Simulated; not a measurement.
System: hydroxy(trimethoxy)silane, C₃H₁₀O₄Si, net charge 0, singlet state. 
Coordinates optimised at B3LYP-D3(BJ)/def2-TZVP:
SMILES: CO[Si](O)(OC)OC
```xyz
18

Si     0.0769    -0.2965     0.0742
O     -1.1449    -0.6741    -0.9364
C     -2.4608    -0.9743    -0.4957
O     -0.2594     0.9986     1.0065
C     -0.5897     2.2723     0.4742
O      1.3287    -0.0322    -0.9357
C      2.6243     0.3452    -0.4944
O      0.3801    -1.4660     1.1806
H     -2.8840    -0.1509     0.0866
H     -3.0806    -1.1379    -1.3767
H     -2.4757    -1.8774     0.1206
H     -1.4937     2.2250    -0.1396
H     -0.7658     2.9500     1.3090
H      0.2234     2.6705    -0.1392
H      3.2459     0.5038    -1.3751
H      3.0762    -0.4368     0.1220
H      2.5935     1.2704     0.0880
H      0.6058    -2.3354     0.8415
```
Charge 0, spin multiplicity 1.

Quantity: atomisation energy (electronic, to ground-state atoms), in eV. Cores are frozen in the correlated levels unless marked. Open shells are spin-unrestricted. Spin-orbit coupling is left out. Non-relativistic. The coupled-cluster limit lacks core correlation, which all-electron functionals hold. CBS(X,Y): correlation extrapolated as X^-3; Hartree-Fock from the larger set. The bracket is a focal-point correction in the basis named.

| level | program | atomisation energy (eV) |
|---|---|---|
| SVWN5/def2-TZVPD | unnamed code | ___ |
| BHLYP-D4/def2-TZVPD | unnamed code + dftd4 | ___ |
| B2PLYP-D3(BJ)/def2-TZVPD | unnamed code + dftd3 | 74.70 |
| PBE-QIDH/def2-TZVPD | unnamed code | 74.44 |
| RI-MP2/CBS(cc-pV(T+d)Z,cc-pV(Q+d)Z)+[CCSD(T)-MP2]/cc-pV(D+d)Z | unnamed code | 75.87 |

Question: Some entries are withheld; supply them.

Answer: 
- SVWN5/def2-TZVPD, atomisation energy (eV): 86.52
- BHLYP-D4/def2-TZVPD, atomisation energy (eV): 72.83
